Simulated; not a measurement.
Reactions of CH8Si2Te (`[SiH3][SiH2]C[TeH]`).

Gas-phase electronic energies from the program, PBE0-D4/def2-TZVP geometries. CCSD(T)/CBS adds triple-zeta CCSD(T) − MP2 to the extrapolated MP2 energy (def2 sets, frozen cores). This one scheme is used for every species. Double bonds are as drawn, so ΔE can hold a change between cis and trans. DFT in def2-TZVPP. def2 core potentials past Kr. For Te outer-core shells are correlated without core-valence functions, which leaves a few kJ/mol of doubt a bond. One conformer a species, not always the lowest.

```
                                                                           reaction  PBE-D4 (kJ/mol)  CCSD(T)/CBS(def2) (kJ/mol)
        `[SiH3][SiH2]C[TeH]` + `ClC1(Cl)CC1` → `ClC1([TeH])CC1` + `[SiH3][SiH2]CCl`               15                          14
                               `[SiH3][SiH2]C[TeH]` + H₂S → `[SiH3][SiH2]CS` + H₂Te               24                          33
    `[SiH3][SiH2]C[TeH]` + `O/C=C/[SiH2]O` → `O/C=C/[SiH2][SiH3]` + `O[SiH2]C[TeH]`               -1                           1
`[SiH3][SiH2]C[TeH]` + `O[SiH2]O[SiH2]S` → `[SiH3][SiH2]O[SiH2]S` + `O[SiH2]C[TeH]`               22                          25
                          `[SiH3][SiH2]C[TeH]` + `BN` → `BNC[TeH]` + `[SiH3][SiH3]`               65                          74
                            `[SiH3][SiH2]C[TeH]` + NH₃ → `NC[TeH]` + `[SiH3][SiH3]`               81                          91
```

Largest T1 diagnostic: 0.013, for `O/C=C/[SiH2][SiH3]`.

Wall-clock times of runs on species here (3 to 13 atoms): PBE-D4/def2-TZVPP single point (17 runs), 0.2 to 4.1 s each; PBE0-D4/def2-TZVPP single point (17 runs), 0.25 to 6 s each; PBE0-D4/def2-TZVP relaxation (17 runs), 0.6 to 77 s each; CCSD(T)/def2-TZVPP single point (17 runs), 0.3 s to 16 min each. They ran on 2 to 4 threads of various AMD EPYC, Arm Neoverse and Intel Xeon processors (where recorded). Some hosts were shared, and the program was a development build.
